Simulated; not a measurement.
The bohrium ion Bh4+, 103 electrons, occupied as [Xe] 4f14 5d10 5f14 6s1.75 6p6 6d3 6f0.25 (fractional occupations, a model configuration).

All-electron calculation, scalar-relativistic Kohn-Sham, RPBE, spin-unpolarised, spherical densities, point nucleus. Program: a radial shooting solver on a logarithmic mesh with Libxc functionals.

Energy parts (eV):
| part | energy |
|---|---|
| total | -1131065.49 |
| kinetic | 1460027.66 |
| electron-nucleus | -2977787.22 |
| Hartree | 403732.86 |
| exchange-correlation | -17038.78 |

Orbitals (lengths in bohr, moments of r in powers of bohr):
orbital,occ.,eigenvalue (eV),<1/r>,<r^4>,<r^2>,<r>
1s,2,-170845.7,169.8,8.162e-08,0.0001632,0.01062
2s,2,-34052.23,39.96,0.00001027,0.002391,0.04462
2p,6,-26250.07,29.46,0.00001161,0.002397,0.04412
3s,2,-9031.305,14.35,0.0003641,0.01549,0.1161
3p,6,-6938.293,11.50,0.0005121,0.01808,0.1247
3d,10,-5571.795,10.43,0.0004077,0.01533,0.1146
4s,2,-2538.603,6.273,0.006888,0.06954,0.2482
4p,6,-1861.546,5.191,0.01076,0.08630,0.2757
4d,10,-1340.805,4.661,0.01312,0.09307,0.2847
4f,14,-838.8394,4.313,0.01239,0.08547,0.2720
5s,2,-656.3009,2.941,0.1044,0.2742,0.4952
5p,6,-435.0535,2.432,0.1871,0.3641,0.5697
5d,10,-250.1723,2.063,0.3367,0.4771,0.6488
5f,14,-80.5461,1.583,1.123,0.7978,0.8239
6s,1.75,-142.3807,1.294,2.074,1.213,1.043
6p,6,-86.7701,0.9998,5.176,1.893,1.302
6d,3,-43.4858,0.7060,20.40,3.644,1.795
6f,0.25,-18.3044,0.3490,277.4,13.56,3.470
7s,0,-41.9134,0.5441,52.52,6.126,2.350
7p,0,-29.7776,0.4194,139.3,10.02,3.007

The highest occupied level is 6f at -18.304 eV. The configuration is held as typed, so some empty levels lie below it. Summed over all electrons, <r^2> = 49.57 bohr^2, which gives a Langevin (diamagnetic) susceptibility term of -39.3 x 10^-6 cm^3/mol. The density falls to 0.001 e/bohr^3 at r = 3.60 bohr.

Cost: the run behind this took 0.24 s (wall time) on one thread (processor not recorded).
